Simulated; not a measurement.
System: CH₂F, charge 0, doublet. CH2F (SMILES [CH2]F, doublet).
wB97X-D3(BJ)/def2-SVP geometry:
```
C
F 1 1.3316
H 1 1.0946 2 115.19
H 1 1.0946 3 123.40 2 150.86
```
Charge 0, spin multiplicity 2.

Hartree-Fock and CCSD correlation energies in hartree. Radicals and triplets start from unrestricted determinants; spin-orbit coupling is neglected. Correlated methods leave the cores frozen. No relativity.

| basis | X | E(HF) | E(corr, CCSD) |
|---|---|---|---|
| cc-pVTZ | 3 | -138.46058 | -0.41392 |
| cc-pVQZ | 4 | -138.47210 | -0.44416 |
| cc-pV5Z | 5 | -138.47532 | withheld |

Task: Fit E(corr) = E∞ + A/X³ to X = 3 and 4, predict X = 5, and compare with the run.

Result: A = (-0.41392 - (-0.44416))/(1/27 - 1/64) = 1.4123; E∞ = -0.44416 - A/64 = -0.46623; at X = 5, E∞ + A/125 = -0.45493. The run gave -0.45497, 0.04 mEh below the prediction. The same form on X = 4 and 5 gives E∞ = -0.46631, 0.08 mEh below the first estimate.
